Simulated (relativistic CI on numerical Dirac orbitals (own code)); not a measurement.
**Np6+: 4f photoemission**

Computed with this model: Dirac-Coulomb-Breit CI, orbitals from a KLI potential per configuration, QED by a radiative potential, valence Slater integrals scaled by 0.9, multiplet model of photoemission in the sudden approximation; configurations [Rn] 5f → [Xe] 4f13 5d10 5f 6s2 6p6; 300 K; Lorentzian 0.5 eV and Gaussian 0.6 eV FWHM. Energies are those of the free ion, without screening or charge transfer. The energies are binding energies and can lie tens of eV above those of solids. S is read from ⟨S²⟩ = S(S + 1).

free ion: ground-state S = 0.50, centroid 497.13 eV. Peaks (eV, height): 491.7 (85), 492.6 (100), 502.9 (55), 504.1 (78).

Strongest unbroadened transitions for free ion:

| Energy (eV) | Relative strength |
| --- | --- |
| 490.53 | 21.1 |
| 491.55 | 100.0 |
| 491.58 | 36.3 |
| 492.22 | 51.4 |
| 492.32 | 2.2 |
| 492.65 | 68.9 |
| 492.69 | 85.6 |
| 493.46 | 3.2 |
| 493.74 | 2.8 |
| 496.96 | 2.6 |
| 502.48 | 20.5 |
| 502.93 | 84.4 |
| 503.67 | 2.9 |
| 503.88 | 53.9 |
| 504.03 | 37.9 |
| 504.26 | 70.1 |
| 505.44 | 1.3 |
| 519.02 | 5.2 |
